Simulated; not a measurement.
Species: Rf XCVI. Configuration: [He] 2s2 2p5. All-electron calculation, scalar-relativistic Kohn-Sham, r2SCAN, spin-polarised, spherical densities, finite nucleus; open shells are filled with parallel spins first (spin-orbit coupling, left out, can overturn this in heavy ions); meta-GGA in the generalised Kohn-Sham scheme; Fermi nuclear charge, rms radius 5.95 fm (estimated from 0.836 A^(1/3) + 0.57 fm). Program: a radial shooting solver on a logarithmic mesh with Libxc functionals.

Radial electron density D(r) = 4 pi r^2 rho(r):

r (bohr),D(r) (e/bohr),spin D(r)
0.001115,47.11,0.00331
0.001237,52.65,0.00524
0.001384,59.14,0.00825
0.001535,65.65,0.0122
0.001703,72.61,0.0178
0.00189,79.97,0.0256
0.002097,87.69,0.0364
0.002327,95.67,0.0513
0.002603,104.4,0.0736
0.002888,112.6,0.102
0.003205,120.6,0.141
0.003556,128.1,0.194
0.003946,135.1,0.266
0.004378,141.2,0.362
0.004858,146.1,0.490
0.005434,149.9,0.676
0.006029,151.6,0.905
0.00669,151.6,1.20
0.007423,149.7,1.59
0.008237,146.0,2.09
0.00914,140.7,2.72
0.01022,133.8,3.58
0.01134,126.8,4.57
0.01259,120.2,5.76
0.01397,114.6,7.16
0.0155,111.1,8.79
0.0172,110.2,10.6
0.01923,112.7,12.7
0.02134,118.1,14.8
0.02368,126.0,16.7
0.02628,135.0,18.5
0.02916,143.5,19.9
0.03235,149.6,20.7
0.03618,151.3,20.8
0.04015,147.1,20.1
0.04455,136.6,18.5
0.04943,120.6,16.3
0.05485,100.6,13.6
0.06086,78.80,10.7
0.06753,57.58,7.90
0.07554,37.69,5.24
0.08382,23.30,3.29
0.093,13.12,1.88
0.1032,6.668,0.976
0.1145,3.026,0.453
0.1271,1.212,0.185
0.1421,0.3875,0.0608
0.1577,0.1147,0.0184
0.175,0.02863,0.00470
0.1942,0.005922,0.000993
0.2154,0.0009949,0.000170
0.239,0.0001327,0.0000231

D(r) has 2 maxima, at r = 0.00633, 0.0353 bohr, and minima at 0.0168 bohr, inside which lie 1.99 electrons.

The run behind this took 0.08 s (wall time) on one thread (processor not recorded).
